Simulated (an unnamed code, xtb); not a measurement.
# Isomers of C4H2Br2F2 in order of energy

4 gas-phase structures of C4H2Br2F2, from a drawn sample of its isomers (lower ones may exist). Each was relaxed with GFN2-xTB:

A. `FC1=C(F)C(Br)(Br)C1`, a singlet
B. `FC(F)(Br)C#CCBr`, a singlet
C. `FCC1=C(F)C1(Br)Br`, a singlet
D. `FC(F)(Br)C1=C(Br)C1`, a singlet

Task: Make a reasoned guess at their ranking by r2SCAN-D4/def2-SVP single-point energy.

Result: Calculated order at r2SCAN-D4/def2-SVP: A (0.0), B (31.8), D (71.0), C (102.1) kJ/mol.

Energies above the lowest of each column, in kJ/mol; the last columns are at B3LYP-D3(BJ)/def2-SVP geometries and were run for some of them only (a dash: not run or not comparable):

| structure | GFN2-xTB | HF/STO-3G | r2SCAN-D4/def2-SVP | B3LYP-D3(BJ)/def2-SVP | CCSD(T)/def2-SVP + ΔMP2/def2-TZVPP |
| --- | --- | --- | --- | --- | --- |
| A | 0.0 | 0.0 | 0.0 | 0.0 | 0.0 |
| B | 27.4 | 72.6 | 31.8 | 22.8 | 17.9 |
| D | 92.5 | 141.5 | 71.0 | 76.7 | 81.4 |
| C | 105.4 | 162.2 | 102.1 | – | – |

Every level run on A puts it lowest or level with the lowest. Flexible structures stand in one conformer each, not always the lowest. Frequencies (GFN2-xTB) were run for A, B, D alone. ΔMP2 is the change of the MP2 energy from the smaller to the larger basis.

Over these structures GFN2-xTB departs from r2SCAN-D4/def2-SVP by 8.2 kJ/mol on average once a common shift is removed. The r2SCAN-D4/def2-SVP energy: about 4.2 s on a shared host (unnamed code).

Hardware for the timed runs behind this: 4 threads of Arm Neoverse N1. The machines were shared, and the unnamed code was a development build.
